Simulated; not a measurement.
Values are calculated unless marked as measured or tabulated.
Problem. Lv I, configuration [Rn] 5f14 6d10 7s2 7p4 (a chosen configuration; the ground configuration is not known). Level of theory: scalar-relativistic Kohn-Sham, PBE, spin-unpolarised, spherical densities, finite nucleus; Fermi nuclear charge, rms radius 6.12 fm (estimated from 0.836 A^(1/3) + 0.57 fm) (a radial shooting solver on a logarithmic mesh with Libxc functionals). Some entries of the table are withheld. Estimate them.

orbital,occ.,eigenvalue (eV),<r^2> (bohr^2),<r> (bohr)
1s,2,-211997.0,0.0001233,0.009133
2s,2,-43963.54,0.001784,0.03842
2p,6,-32115.67,0.001944,0.03966
3s,2,-11894.93,0.01171,0.1009
3p,6,-8750.932,0.01456,(1)
3d,10,-6985.661,0.01255,0.1037
4s,2,-3467.868,0.05225,0.2150
4p,6,-2452.474,0.06798,0.2447
4d,10,-1782.099,0.07352,0.2530
4f,14,-1178.942,0.06583,0.2392
5s,2,-938.7994,0.1988,0.4216
5p,6,-597.7388,0.2723,0.4928
5d,10,-350.0150,0.3458,0.5529
6s,2,-190.9820,(2),0.8412
5f,14,-125.8693,0.4729,0.6399
6p,6,-94.3962,1.231,1.050
6d,10,-26.4081,2.247,1.405
7s,2,-21.4799,4.290,1.956
7p,4,-5.2007,10.65,(3)

Solution. 
(1) 3p <r> (bohr): 0.1118
(2) 6s <r^2> (bohr^2): 0.7872
(3) 7p <r> (bohr): 3.045

The calculation behind this took 0.16 s of wall time on one thread (processor not recorded).
